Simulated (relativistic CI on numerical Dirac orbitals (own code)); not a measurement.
# Bh⁷⁷⁺: q coefficients and field-shift factors

These numbers are calculated, not measured: Dirac-Coulomb-Breit CI, orbitals from a KLI potential per configuration, derivatives by finite differences, unscaled Slater integrals, QED left out (own radial code, finite nucleus).

Configuration list (outside the closed core [Ar] 3d10): 4s2, 4s.4p, 4p2, 4s.4d, 4s.4f, 4d2, 4p.4d, 4f2. Levels of other configurations are missing.

With x = (α/α₀)² − 1 an excitation energy changes as ω = ω₀ + qx; K = 2q/ω₀ is the relative enhancement. Terms are leading LS components, so labels can repeat. The field-shift factor is F = δν/δ⟨r²⟩ for the transition from the lowest level.

Lowest level 4s2 1S_0.

| Level | ω₀ (cm⁻¹) | q (cm⁻¹) | F (GHz/fm²) |
| --- | --- | --- | --- |
| 4s.4p 3P°_0 | 1440440 | 419700 | -56200 |
| 4s.4p 3P°_1 | 1557817 | 451100 | -56400 |
| 4p2 3P_0 | 3254806 | 926800 | -113000 |
| 4s.4p 3P°_2 | 7445571 | 1.021e+07 | -69800 |
| 4s.4p 1P°_1 | 7672907 | 1.018e+07 | -69500 |
| 4p2 3P_1 | 9156771 | 1.066e+07 | -126000 |
| 4p2 1D_2 | 9171103 | 1.065e+07 | -124000 |
| 4s.4d 3D_1 | 9729676 | 1.041e+07 | -69400 |
| 4s.4d 3D_2 | 9812762 | 1.044e+07 | -71700 |
| 4s.4d 3D_3 | 10847922 | 1.162e+07 | -69200 |
| 4s.4d 1D_2 | 10965803 | 1.162e+07 | -69900 |
| 4p.4d 3F°_2 | 11241417 | 1.087e+07 | -126000 |
| 4p.4d 3D°_1 | 11494947 | 1.088e+07 | -126000 |

At this charge energies of transitions that change n are usually good to better than 1 %, and those within a shell (Δn = 0) to a few per cent.

Question: Which transition from the lowest level has the largest |K|?

Answer: 4s.4p 3P°_2 at 7445571 cm⁻¹, K = 2.74.
